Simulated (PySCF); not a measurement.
A hydrogen-terminated cluster with one unit changed: Si5H12, surface. Isolated molecules, 0 K electronic values unless said otherwise. One relaxed conformer stands for each flexible species; it need not be the lowest. Strings in code marks are SMILES.

Delta-SCF ions had no search for a lower state. 

A: one H of a SiH3 unit replaced by bromo (`[SiH3][Si]([SiH3])([SiH3])[SiH2]Br` (Si–Si–Si–Br torsion 59°))
B: one H of a SiH3 unit replaced by cyano (`C(#N)[SiH2][Si]([SiH3])([SiH3])[SiH3]`)
C: one H of a SiH3 unit replaced by silyl (`[SiH3][SiH2][Si]([SiH3])([SiH3])[SiH3]` (Si–Si–Si–Si torsion 180°))
D: one H of a SiH3 unit replaced by chloro (`[SiH3][Si]([SiH3])([SiH2]Cl)[SiH3]` (Si–Si–Si–Cl torsion 59°))

Q: Rank these by vertical ionisation energy (Delta-SCF) (lowest first), as PBE0-D3(BJ)/def2-TZVP // PBE0-D3(BJ)/def2-SVP in PySCF gives it.

A: C (9.14 eV), A (9.32 eV), D (9.45 eV), B (9.82 eV)
